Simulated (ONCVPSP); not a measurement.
# Pseudopotential generation for Lu (Z = 71): ONCV, PBEsol, fully relativistic.

ONCVPSP 4.0.1 was run on this input:

```
# ATOM AND REFERENCE CONFIGURATION
# atsym  z   nc   nv     iexc    psfile
  Lu 71.00    9    5  -116133      upf
#
#   n    l    f
    1    0    2.00
    2    0    2.00
    2    1    6.00
    3    0    2.00
    3    1    6.00
    3    2   10.00
    4    0    2.00
    4    1    6.00
    4    2   10.00
    4    3   14.00
    5    0    2.00
    5    1    6.00
    5    2    1.00
    6    0    2.00
#
# PSEUDOPOTENTIAL AND OPTIMIZATION
# lmax
    3
#
#   l,   rc,      ep,       ncon, nbas, qcut
    0    2.15    0.00    4    8    5.40
    1    1.90    0.00    4    8    7.80
    2    2.05    0.00    4    7    5.30
    3    0.60    0.00    4    8   18.40
#
# LOCAL POTENTIAL
# lloc, lpopt,  rc(5),   dvloc0
    4    5    0.45    3.00
#
# VANDERBILT-KLEINMAN-BYLANDER PROJECTORs
# l, nproj, debl
    0    2    0.50
    1    1    1.10
    2    2    1.20
    3    2    1.10
#
# MODEL CORE CHARGE
# icmod, fcfact, rcfact
    0    0.00    0.00
#
# LOG DERIVATIVE ANALYSIS
# epsh1, epsh2, depsh
   -4.00    5.00    0.02
#
# OUTPUT GRID
# rlmax, drl
    6.00    0.01
#
# TEST CONFIGURATIONS
# ncnf
    4
# nvcnf
#   n    l    f
    5
    4    3   14.00
    5    0    2.00
    5    1    6.00
    5    2    1.00
    6    0    1.00
#
    5
    4    3   14.00
    5    0    2.00
    5    1    6.00
    5    2    1.00
    6    0    0.00
#
    5
    4    3   14.00
    5    0    2.00
    5    1    6.00
    5    2    0.00
    6    0    0.00
#
    5
    4    3   14.00
    5    0    2.00
    5    1    6.00
    5    2    1.00
    6    0    1.50
#
```

Command:

```bash
oncvpspr.x < Lu.dat > Lu.out
```

Output (shortened: citation, most of the input echo, consistency checks and plot data are left out):

```
ONCVPSP  (Optimized Norm-Conservinng Vanderbilt PSeudopotential)
relativistic version 4.0.1

#   n    l    f        energy (Ha)
    1    0    2.00    -2.3203672D+03
    2    0    2.00    -3.9474343D+02
    2    1    6.00    -3.3572146D+02    -3.7676891D+02
    3    0    2.00    -8.9444730D+01
    3    1    6.00    -7.2743342D+01    -8.1497397D+01
    3    2   10.00    -5.7344142D+01    -5.9255817D+01
    4    0    2.00    -1.7794390D+01
    4    1    6.00    -1.2565621D+01    -1.4560510D+01
    4    2   10.00    -6.8863585D+00    -7.2505137D+00
    4    3   14.00    -3.2883535D-01    -3.8481334D-01
    5    0    2.00    -2.2398360D+00
    5    1    6.00    -1.0922229D+00    -1.3459328D+00
    5    2    1.00    -6.0561486D-02    -7.2341621D-02
    6    0    2.00    -1.7187298D-01

Reference configufation results
  iterations    40
  all-electron total energy (Ha)   -1.45766131D+04

Begin loop to  construct optimized pseudo wave functions
and semi-local pseudopoentials for all angular momenta

Calculating optimized projector #   1

 for l=   0

    Fraction of norm inside rc  0.980810
    Optimizing pswf for qcut=   5.41 a_B^-1,  ecut=  14.62 Ha
    Residual kinetic energy error=  4.05D-06 Ha

    Energy error per electron        Cutoff
         Ha          eV             Ha
         0.01000     0.27211        3.88
         0.00100     0.02721        8.51
         0.00010     0.00272       11.54
         0.00001     0.00027       13.97

Calculating optimized projector #   2

 for l=   0

    Fraction of norm inside rc  0.095133
    Optimizing pswf for qcut=   5.41 a_B^-1,  ecut=  14.62 Ha
    Residual kinetic energy error=  1.22D-05 Ha

    Energy error per electron        Cutoff
         Ha          eV             Ha
         0.01000     0.27211        3.21
         0.00100     0.02721        8.65
         0.00010     0.00272       12.22
         0.00001     0.00027       15.04

Calculating optimized projector #   1

 for l=   1

    Fraction of norm inside rc  0.835577
    Optimizing pswf for qcut=   7.80 a_B^-1,  ecut=  30.44 Ha
    Residual kinetic energy error=  1.05D-07 Ha

    Energy error per electron        Cutoff
         Ha          eV             Ha
         0.01000     0.27211        7.33
         0.00100     0.02721       17.47
         0.00010     0.00272       21.91
         0.00001     0.00027       25.31

Calculating optimized projector #   1

 for l=   1

    Fraction of norm inside rc  0.890840
    Optimizing pswf for qcut=   7.80 a_B^-1,  ecut=  30.44 Ha
    Residual kinetic energy error=  8.24D-08 Ha

    Energy error per electron        Cutoff
         Ha          eV             Ha
         0.01000     0.27211        7.81
         0.00100     0.02721       14.40
         0.00010     0.00272       21.05
         0.00001     0.00027       24.79

   Wellstate for l =  2  n =  6 kap= -3
     eigenvalue =   1.1394
     asymptotic potential =   1.6394
     half-point radius =  3.4494

Calculating optimized projector #   1

 for l=   2

    Fraction of norm inside rc  0.323605
    Optimizing pswf for qcut=   5.31 a_B^-1,  ecut=  14.08 Ha
    Residual kinetic energy error=  3.06D-05 Ha

    Energy error per electron        Cutoff
         Ha          eV             Ha
         0.01000     0.27211        7.36
         0.00100     0.02721       10.39
         0.00010     0.00272       12.86
         0.00001     0.00027       19.84

Calculating optimized projector #   2

 for l=   2

    Fraction of norm inside rc  0.246690
    Optimizing pswf for qcut=   5.31 a_B^-1,  ecut=  14.08 Ha
    Residual kinetic energy error=  1.43D-04 Ha

    Energy error per electron        Cutoff
         Ha          eV             Ha
         0.01000     0.27211        9.24
         0.00100     0.02721       12.20
         0.00010     0.00272       14.39
         0.00001     0.00027       21.62

   Wellstate for l =  2  n =  6 kap=  2
     eigenvalue =   1.1277

Calculating optimized projector #   1

 for l=   2

    Fraction of norm inside rc  0.361960
    Optimizing pswf for qcut=   5.31 a_B^-1,  ecut=  14.08 Ha
    Residual kinetic energy error=  5.45D-05 Ha

    Energy error per electron        Cutoff
         Ha          eV             Ha
         0.01000     0.27211        7.87
         0.00100     0.02721       10.85
         0.00010     0.00272       13.51
         0.00001     0.00027       28.27

Calculating optimized projector #   2

 for l=   2

    Fraction of norm inside rc  0.244162
    Optimizing pswf for qcut=   5.31 a_B^-1,  ecut=  14.08 Ha
    Residual kinetic energy error=  2.21D-04 Ha

    Energy error per electron        Cutoff
         Ha          eV             Ha
         0.01000     0.27211        9.65
         0.00100     0.02721       12.54
         0.00010     0.00272       14.84
         0.00001     0.00027       23.23

   Wellstate for l =  3  n =  5 kap= -4
     eigenvalue =   0.7712
     asymptotic potential =   1.2712
     half-point radius =  4.4939

Calculating optimized projector #   1

 for l=   3

    Fraction of norm inside rc  0.465351
    Optimizing pswf for qcut=  18.41 a_B^-1,  ecut= 169.43 Ha
    Residual kinetic energy error=  1.04D-01 Ha

    Energy error per electron        Cutoff
         Ha          eV             Ha
         0.01000     0.27211      637.51
         0.00100     0.02721      764.76
         0.00010     0.00272     1010.61

Calculating optimized projector #   2

 for l=   3

    Fraction of norm inside rc  0.015990
    Optimizing pswf for qcut=  18.41 a_B^-1,  ecut= 169.43 Ha
    Residual kinetic energy error=  3.72D-03 Ha

    Energy error per electron        Cutoff
         Ha          eV             Ha
         0.01000     0.27211      150.86
         0.00100     0.02721      247.08
         0.00010     0.00272      888.87
         0.00001     0.00027     1022.06

   Wellstate for l =  3  n =  5 kap=  3
     eigenvalue =   0.7152

Calculating optimized projector #   1

 for l=   3

    Fraction of norm inside rc  0.478551
    Optimizing pswf for qcut=  18.41 a_B^-1,  ecut= 169.43 Ha
    Residual kinetic energy error=  1.11D-01 Ha

    Energy error per electron        Cutoff
         Ha          eV             Ha
         0.01000     0.27211      644.48
         0.00100     0.02721      767.50
         0.00010     0.00272     1017.31

Calculating optimized projector #   2

 for l=   3

    Fraction of norm inside rc  0.015036
    Optimizing pswf for qcut=  18.41 a_B^-1,  ecut= 169.43 Ha
    Residual kinetic energy error=  3.67D-03 Ha

    Energy error per electron        Cutoff
         Ha          eV             Ha
         0.01000     0.27211      150.54
         0.00100     0.02721      242.75
         0.00010     0.00272      886.30
         0.00001     0.00027     1020.07

Construct Vanderbilt / Kleinmman-Bylander projectors

B matrix Hermiticity error, ll=  0  kap= -1
   1   2    2.0908D-04

  Orthonormal projector coefficients  4.5940E+01  1.2413E+00

B matrix Hermiticity error, ll=  2  kap= -3
   1   2    9.4782D-05

  Orthonormal projector coefficients  1.2955E+01  6.3777E-01

B matrix Hermiticity error, ll=  2  kap=  2
   1   2    1.0048D-04

  Orthonormal projector coefficients  1.3732E+01  7.5437E-01

B matrix Hermiticity error, ll=  3  kap= -4
   1   2    1.8173D-04

  Orthonormal projector coefficients -5.0604E+02 -2.3549E+01

B matrix Hermiticity error, ll=  3  kap=  3
   1   2    1.8870D-04

  Orthonormal projector coefficients -4.9351E+02 -2.3643E+01

 Orthonormal scalar projector coefficients, l =  1
  1.8826E+01  3.7089E-02

 Orthonormal spin-orbit projector coefficients, l =  1
 -2.3182E+00  6.0239E-01

 Orthonormal scalar projector coefficients, l =  2
  1.3260E+01  6.8676E-01  3.0265E-03  1.0643E-04

 Orthonormal spin-orbit projector coefficients, l =  2
 -4.3465E-01  6.5178E-02  1.5214E-02 -3.0249E-03

 Orthonormal scalar projector coefficients, l =  3
 -5.0065E+02 -2.3589E+01 -1.5964E-02 -3.6970E-04

 Orthonormal spin-orbit projector coefficients, l =  3
 -4.2187E+00  6.0926E-01  9.0653E-02 -3.3238E-02

Pseudoatom total energy -274.550658

Diagnostic tests using Vanderbilt-Kleinman-Bylander pseudopotentials
  relativistic with J = L +/- 1/2 projectors

   l  kap   rcore       rmatch      e in        delta e    norm test   slope test

   0  -1   2.1609610   2.2265725  -2.2398360   0.0000060   1.0004728   1.0004591
   0  -1   2.1609610   2.2265725  -0.1718730   0.0000011   1.0000183   1.0000135

   1  -2   1.9058527   1.9637186  -1.0922229  -0.0000038   0.9999953   1.0000064
   1   1   1.9058527   1.9637186  -1.3459328  -0.0000007   0.9999987   0.9999982

   2  -3   2.0599804   2.1225259  -0.0605615  -0.0000001   1.0000320   1.0000805
   2   2   2.0599804   2.1225259  -0.0723416   0.0000054   1.0000446   1.0000285
   2  -3   2.0599804   2.1225259   1.1394385   0.0000041   1.0002057   1.0002057
   2   2   2.0599804   2.1225259   1.1199446   0.0000055   1.0002070   1.0002070

   3  -4   0.6007296   0.6189691  -0.3288354   0.0001283   1.0004768   1.0005311
   3   3   0.6007296   0.6189691  -0.3848133   0.0017782   1.0006601   0.9995204
   3  -4   0.6007296   0.6189691   0.7711646   0.0001052   1.0010228   1.0010228
   3   3   0.6007296   0.6189691   0.7691681   0.0003928   1.0010614   1.0010614

Diagnostic tests using Vanderbilt-Kleinman-Bylander pseudopotentials
  relativistic with scalar and spin-orbit non-local projectors

   l  kap   rcore       rmatch      e in        delta e    norm test   slope test

   0  -1   2.1609610   2.2265725  -2.2398360   0.0000060   1.0004728   1.0004591
   0  -1   2.1609610   2.2265725  -0.1718730   0.0000011   1.0000183   1.0000135

   1  -2   1.9058527   1.9637186  -1.0922229  -0.0000038   0.9999953   1.0000064
   1   1   1.9058527   1.9637186  -1.3459328  -0.0000007   0.9999987   0.9999982

   2  -3   2.0599804   2.1225259  -0.0605615  -0.0002527   0.9993266   0.9900798
   2   2   2.0599804   2.1225259  -0.0723416  -0.0002773   0.9994582   0.9928468
   2  -3   2.0599804   2.1225259   1.1394385  -0.0007903   1.0000908   1.0000908
   2   2   2.0599804   2.1225259   1.1199446  -0.0007555   1.0000680   1.0000680

   3  -4   0.6007296   0.6189691  -0.3288354   0.0002233   1.0004777   1.0006274
   3   3   0.6007296   0.6189691  -0.3848133   0.0018791   1.0006594   0.9996125
   3  -4   0.6007296   0.6189691   0.7711646   0.0003528   1.0009958   1.0009958
   3   3   0.6007296   0.6189691   0.7691681   0.0006521   1.0010330   1.0010330

Ghost test for J = L + 1/2

 Testing for bound ghosts
   n   l    E NL Schr. Eq   E Basis Diag.   E Cutoff

       0                      -51.732842     56.82  WARNING - GHOST(-)
       0                       -2.663713     56.82  WARNING - GHOST(-)
   1   0       -2.239830       -2.239799     56.82
   2   0       -0.171872       -0.152182     56.82

       1                      -33.682277     61.59  WARNING - GHOST(-)
   2   1       -1.092227       -1.092177     61.59

       2                       -6.555626     60.61  WARNING - GHOST(-)
   3   2       -0.060562       -0.045819     60.61

   4   3       -0.328707       -0.231897   1074.76

 Testing for highly-localized positive-energy ghosts
       l    <radius>/rc     E Basis Diag.   E Cutoff

       3        0.938367      217.515592   1074.76  WARNING - GHOST(+)

Ghost test for J = L - 1/2

 Testing for bound ghosts
   n   l    E NL Schr. Eq   E Basis Diag.   E Cutoff

       0                      -51.732842     56.82  WARNING - GHOST(-)
       0                       -2.663713     56.82  WARNING - GHOST(-)
   1   0       -2.239830       -2.239799     56.82
   2   0       -0.171872       -0.152182     56.82

       1                      -31.158157     61.59  WARNING - GHOST(-)
   2   1       -1.345934       -1.345860     61.59

       2                       -5.759107     60.61  WARNING - GHOST(-)
   3   2       -0.072336       -0.060208     60.61

   4   3       -0.383035       -0.293251   1074.76

 Testing for highly-localized positive-energy ghosts
       l    <radius>/rc     E Basis Diag.   E Cutoff

       3        0.805163      218.288890   1074.76  WARNING - GHOST(+)

Test configuration 0

   n   l kap    f        eae           eps        diff
   1   0  -1  2.0000-2320.36721717
   2   0  -1  2.0000 -394.74343263
   2   1  -2  4.0000 -335.72145584
   2   1   1  2.0000 -376.76890603
   3   0  -1  2.0000  -89.44473040
   3   1  -2  4.0000  -72.74334236
   3   1   1  2.0000  -81.49739713
   3   2  -3  6.0000  -57.34414184
   3   2   2  4.0000  -59.25581665
   4   0  -1  2.0000  -17.79439041
   4   1  -2  4.0000  -12.56562111
   4   1   1  2.0000  -14.56050967
   4   2  -3  6.0000   -6.88635854
   4   2   2  4.0000   -7.25051371
   4   3  -4  8.0000   -0.32883535   -0.32870706    1.28E-04
   4   3   3  6.0000   -0.38481334   -0.38303511    1.78E-03
   5   0  -1  2.0000   -2.23983600   -2.23982999    6.01E-06
   5   1  -2  4.0000   -1.09222290   -1.09222674   -3.84E-06
   5   1   1  2.0000   -1.34593277   -1.34593351   -7.42E-07
   5   2  -3  0.6000   -0.06056149   -0.06056157   -8.29E-08
   5   2   2  0.4000   -0.07234162   -0.07233621    5.41E-06
   6   0  -1  2.0000   -0.17187298   -0.17187193    1.05E-06

    Total energies and differences
      AE_ref= -1.45766131E+04  AE_tst= -1.45766131E+04  dif=  0.00E+00
      PS_ref= -2.74550658E+02  PS_tst= -2.74550658E+02  dif= -5.12E-13
      PSP excitation error=  5.12E-13

Test configuration 1

   n   l kap    f        eae           eps        diff
   1   0  -1  2.0000-2320.61632171
   2   0  -1  2.0000 -394.99099990
   2   1  -2  4.0000 -335.96907399
   2   1   1  2.0000 -377.01663808
   3   0  -1  2.0000  -89.69185173
   3   1  -2  4.0000  -72.99046447
   3   1   1  2.0000  -81.74454802
   3   2  -3  6.0000  -57.59124842
   3   2   2  4.0000  -59.50293151
   4   0  -1  2.0000  -18.04162572
   4   1  -2  4.0000  -12.81289489
   4   1   1  2.0000  -14.80775060
   4   2  -3  6.0000   -7.13360990
   4   2   2  4.0000   -7.49776032
   4   3  -4  8.0000   -0.57601168   -0.57721839   -1.21E-03
   4   3   3  6.0000   -0.63200856   -0.63161480    3.94E-04
   5   0  -1  2.0000   -2.48741356   -2.48755983   -1.46E-04
   5   1  -2  4.0000   -1.33970752   -1.33941602    2.92E-04
   5   1   1  2.0000   -1.59357181   -1.59333358    2.38E-04
   5   2  -3  0.6000   -0.28471288   -0.28455591    1.57E-04
   5   2   2  0.4000   -0.29932683   -0.29915208    1.75E-04
   6   0  -1  1.0000   -0.37581354   -0.37585225   -3.87E-05

    Total energies and differences
      AE_ref= -1.45766131E+04  AE_tst= -1.45763414E+04  dif=  2.72E-01
      PS_ref= -2.74550658E+02  PS_tst= -2.74278988E+02  dif=  2.72E-01
      PSP excitation error=  1.57E-05

Test configuration 2

psatom_r: WARNING lschvkbb convergence error n,l,kap,iter=   3   2  -3

ea(ii),et,emin,emax -6.567673E-02 -7.224440E-02 -7.224440E-02 -7.224440E-02

psatom_r: WARNING lschvkbb convergence error n,l,kap,iter=   4   3  -4

ea(ii),et,emin,emax -3.426692E-01 -3.084023E-01 -3.084023E-01 -3.084023E-01

psatom_r: WARNING lschvkbb convergence error n,l,kap,iter=   1   0  -1

ea(ii),et,emin,emax -2.253741E+00 -2.028367E+00 -2.028367E+00 -2.028367E+00

psatom_r: WARNING lschvkbb convergence error n,l,kap,iter=   2   1  -2

ea(ii),et,emin,emax -1.106008E+00 -9.954071E-01 -9.954071E-01 -9.954071E-01

psatom_r: WARNING lschvkbb convergence error n,l,kap,iter=   3   2  -3

ea(ii),et,emin,emax -6.567673E-02 -5.910906E-02 -5.910906E-02 -5.910906E-02

psatom_r: WARNING lschvkbb convergence error n,l,kap,iter=   2   0  -1

ea(ii),et,emin,emax -1.826678E-01 -1.644010E-01 -1.644010E-01 -1.644010E-01
run_config_r: WARNING for fully non-local PS atom,
 WARNING no output for configuration 3

Test configuration 3

psatom_r: WARNING lschvkbb convergence error n,l,kap,iter=   3   2  -3

ea(ii),et,emin,emax -6.056157E-02 -6.661773E-02 -6.661773E-02 -6.661773E-02

psatom_r: WARNING lschvkbb convergence error n,l,kap,iter=   4   3  -4

ea(ii),et,emin,emax -3.396218E-01 -3.056596E-01 -3.056596E-01 -3.056596E-01

psatom_r: WARNING lschvkbb convergence error n,l,kap,iter=   1   0  -1

ea(ii),et,emin,emax -2.250433E+00 -2.025390E+00 -2.025390E+00 -2.025390E+00

psatom_r: WARNING lschvkbb convergence error n,l,kap,iter=   2   1  -2

ea(ii),et,emin,emax -1.102448E+00 -9.922034E-01 -9.922034E-01 -9.922034E-01

psatom_r: WARNING lschvkbb convergence error n,l,kap,iter=   3   2  -3

ea(ii),et,emin,emax -6.056157E-02 -5.450541E-02 -5.450541E-02 -5.450541E-02

psatom_r: WARNING lschvkbb convergence error n,l,kap,iter=   2   0  -1

ea(ii),et,emin,emax -1.790359E-01 -1.611323E-01 -1.611323E-01 -1.611323E-01
run_config_r: WARNING for fully non-local PS atom,
 WARNING no output for configuration 4

Test configuration 4

   n   l kap    f        eae           eps        diff
   1   0  -1  2.0000-2320.48502225
   2   0  -1  2.0000 -394.86055088
   2   1  -2  4.0000 -335.83859508
   2   1   1  2.0000 -376.88609425
   3   0  -1  2.0000  -89.56171091
   3   1  -2  4.0000  -72.86032334
   3   1   1  2.0000  -81.61438785
   3   2  -3  6.0000  -57.46110700
   3   2   2  4.0000  -59.37278398
   4   0  -1  2.0000  -17.91140347
   4   1  -2  4.0000  -12.68264032
   4   1   1  2.0000  -14.67752248
   4   2  -3  6.0000   -7.00335663
   4   2   2  4.0000   -7.36751265
   4   3  -4  8.0000   -0.44580324   -0.44631713   -5.14E-04
   4   3   3  6.0000   -0.50178741   -0.50067535    1.11E-03
   5   0  -1  2.0000   -2.35693301   -2.35702113   -8.81E-05
   5   1  -2  4.0000   -1.20945462   -1.20931827    1.36E-04
   5   1   1  2.0000   -1.46314745   -1.46303673    1.11E-04
   5   2  -3  0.6000   -0.16717893   -0.16711176    6.72E-05
   5   2   2  0.4000   -0.18039555   -0.18031638    7.92E-05
   6   0  -1  1.5000   -0.27056354   -0.27058298   -1.94E-05

    Total energies and differences
      AE_ref= -1.45766131E+04  AE_tst= -1.45765028E+04  dif=  1.10E-01
      PS_ref= -2.74550658E+02  PS_tst= -2.74440382E+02  dif=  1.10E-01
      PSP excitation error=  1.53E-05
```

Note: ghosts flagged at negative energy: s at -1407.7 eV, s at -72.5 eV, p3/2 at -916.5 eV, d5/2 at -178.4 eV, p1/2 at -847.9 eV and 1 more; GHOST(+) flags only above 600 eV. A true bound ghost makes a file unfit for plane-wave use.

The run took about 6.8 s on one core of a shared server CPU.
